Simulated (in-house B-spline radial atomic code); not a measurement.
Spin-orbit splittings of orbital energies (j = l + 1/2 less j = l - 1/2) and ratios of mean radii (lower j over upper j) along the 78-electron series, configuration [Xe] 4f14 5d10. Computed with an all-electron radial atomic-structure program (B-spline basis): Dirac-Hartree-Fock, average of the configuration, finite nuclei.

For ions that NIST doesn't list, the configuration is carried over from the isoelectronic series.

| ion | Z | splitting of 4p (eV) | radius ratio of 4p | splitting of 4d (eV) | radius ratio of 4d | splitting of 5d (eV) | radius ratio of 5d |
| --- | --- | --- | --- | --- | --- | --- | --- |
| Rf26+ | 104 | 485.52 | 0.87001 | 84.754 | 0.96387 | 23.051 | 0.97031 |
| Db27+ | 105 | ? | ? | ? | ? | ? | ? |
| Sg28+ | 106 | 545.11 | 0.86387 | 93.794 | 0.96265 | 26.284 | 0.96959 |
| Bh29+ | 107 | 577.39 | 0.86068 | 98.585 | 0.96203 | 28.012 | 0.96921 |
| Hs30+ | 108 | 611.47 | 0.85739 | 103.56 | 0.9614 | 29.818 | 0.96882 |
| Mt31+ | 109 | ? | ? | ? | ? | ? | ? |
| Ds32+ | 110 | 685.33 | 0.85058 | 114.1 | 0.96011 | 33.673 | 0.96801 |
| Rg33+ | 111 | 725.41 | 0.84703 | 119.67 | 0.95945 | 35.726 | 0.96758 |
| Cn34+ | 112 | 767.72 | 0.84338 | 125.45 | 0.95878 | 37.866 | 0.96714 |
| Fl36+ | 114 | 859.62 | 0.83576 | 137.65 | 0.95742 | 42.417 | 0.96624 |
| Mc37+ | 115 | 909.55 | 0.83178 | 144.08 | 0.95673 | 44.831 | 0.96578 |
| Lv38+ | 116 | 962.3 | 0.8277 | 150.74 | 0.95603 | 47.343 | 0.9653 |
| Ts39+ | 117 | ? | ? | ? | ? | ? | ? |
| Og40+ | 118 | 1077.17 | 0.81914 | 164.77 | 0.95461 | 52.664 | 0.96432 |

Q: Fill in the row of Db27+.

A: splitting of 4p (eV): 514.51; radius ratio of 4p: 0.86698; splitting of 4d (eV): 89.186; radius ratio of 4d: 0.96327; splitting of 5d (eV): 24.631; radius ratio of 5d: 0.96996.

Q: Fill in the row of Mt31+.

A: splitting of 4p (eV): 647.39; radius ratio of 4p: 0.85403; splitting of 4d (eV): 108.73; radius ratio of 4d: 0.96075; splitting of 5d (eV): 31.705; radius ratio of 5d: 0.96842.

Q: Fill in the row of Ts39+.

A: splitting of 4p (eV): 1018.11; radius ratio of 4p: 0.82348; splitting of 4d (eV): 157.63; radius ratio of 4d: 0.95532; splitting of 5d (eV): 49.953; radius ratio of 5d: 0.96482.

Q: With what power of Z does the column «splitting of 4d (eV)» change over this range?

A: A fit of the logarithm of its size against log Z from Z = 104 to 118 has slope 5.26. An unscreened hydrogenic electron would give 4 at low Z; screening makes the apparent power larger near the neutral end, and relativity raises it again at high Z.

Cost: 14 timed runs behind this needed 0.75 to 1.8 s of wall time each (median 1.1 s), on one thread (processor not recorded).
